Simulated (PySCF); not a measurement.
# Unknown compound

An unknown has the formula C₇H₉N. Its calculated NMR data are:

$^{1}$H NMR (500 MHz, computed): δ 8.84 (d, 2H), 7.23 (d, 2H), 2.61 (q, 2H), 1.19 (t, 3H).

$^{13}$C{$^{1}$H} NMR (computed): δ 161.1 (C), 158.4 (CH, 2C), 129.0 (CH, 2C), 35.0 (CH2), 21.4 (CH3).

No relativistic terms, a single conformation, no solvent, one averaged value for each set of equivalent atoms. PBE0-D3(BJ)/def2-TZVP geometry; shielding tensors at B97-2/pcSseg-2 (GIAO); PySCF 2.14.0 with density-fitted response routines.

δ = σ(ref) − σ, references computed at the same level: $^{1}$H (31.64 ppm) and $^{13}$C (185.38 ppm) vs TMS.

Question: Which of these isomers gave the spectra?
A. NCc1ccccc1
B. Cc1cccc(C)n1
C. CCc1ccncc1
D. Cc1cccc(N)c1

Answer: C. 

- The formula gives 4 degrees of unsaturation (1 ring in the answer).
- 5 carbon signals for 7 carbons: some carbons are equivalent by symmetry or fast rotation.
- Carbon types of the structure: 1 × C, 4 × CH, 1 × CH2, 1 × CH3, which accounts for all hydrogens.
- δC 161.1: substituted aromatic carbon.
- δC 158.4: aromatic CH next to a ring nitrogen; the adjacent pyridine-type nitrogen withdraws density from it.
- δC 129.0: aromatic CH; the aromatic region.
- δC 35.0: sp3 CH2 on an aromatic ring; aliphatic region, no heteroatom directly attached.
- δH 8.84: hydrogen on an aromatic CH next to a ring nitrogen; ring current plus the neighbouring ring nitrogen.

The others: NCc1ccccc1 has carbons computed at 155.8, 135.9, 134.1, 133.2, 54.6, with a different DEPT pattern; Cc1cccc(N)c1 would give 7 carbon signals, not 5; Cc1cccc(C)n1 would give 4 carbon signals, not 5.

Shifts are as computed. Against solution values, carbons near 30 ppm lie about +3 ppm off and those near 130 ppm about +7 ppm. Of 1211 compounds with measured shifts, 218 miss one by over three times the rms of a fit or turn the order of signals round; such compounds aren't used in these exercises. Multiplicities follow the n + 1 count of equivalent neighbours, as no J values were calculated; m marks all less simple cases, F and P coupling included.

Time and hardware: 4 timed runs behind this (B97-2/pcSseg-2 NMR shielding; inputs of 17 atoms) needed 62 s to 3.1 min of wall time each, on 2 threads of various AMD EPYC and Intel Xeon processors. The hosts were shared with other jobs, which can slow a run.
